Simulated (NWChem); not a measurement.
# InH4SCl; SMILES of its parts S.[InH2][Cl]

```xyz
7

In     0.6730     0.4253    -0.0063
H      1.3474     0.5013    -1.5816
H      1.3289     0.4428     1.5817
Cl    -1.6603     1.0605    -0.0052
S     -0.3420    -2.2467    -0.0460
H     -0.4603    -2.3286     1.2978
H     -1.4947    -1.5361    -0.1657
```
Atoms are numbered in this order, from 1.

Computed with NWChem. Medium grid unless said otherwise, to which SCAN and Minnesota functionals are sensitive. Geometry: optimised at PBE0/def2-SVP. def2 effective core potentials on In; no spin-orbit coupling. Hybrids' shares of exact exchange are those that their runs print; pure functionals count as 0. The functionals differ in more than this share.

| row | share of exact exchange | highest occupied level (eV) |
|---|---|---|
| PBE/def2-SVP | 0.00 | -6.31 |
| M06-L/def2-SVP | 0.00 | -6.61 |
| B3LYP/def2-SVP | 0.20 | withheld |
| r2SCAN0/def2-SVP | 0.25 | -7.91 |
| PW6B95/def2-SVP | 0.28 | -7.72 |
| M05-2X/def2-SVP | 0.56 | -9.00 |

Task: Fit a straight line of the last column on the one before it, predict the withheld value, and compare with the run.

Result: 
1. Means of the 5 shown rows: x = 0.218, y = -7.510. Slope Σ(x − x̄)(y − ȳ)/Σ(x − x̄)² = -0.9932/0.2169 = -4.579; intercept -6.512.
2. The shown rows scatter about the line by 0.159 (root mean square); the largest residual is -0.25, at r2SCAN0/def2-SVP.
3. At x = 0.20 (B3LYP/def2-SVP; inside the shown range) the line gives -7.43.
4. The run gives -7.36, +0.07 from the line, 0.4 times the scatter.
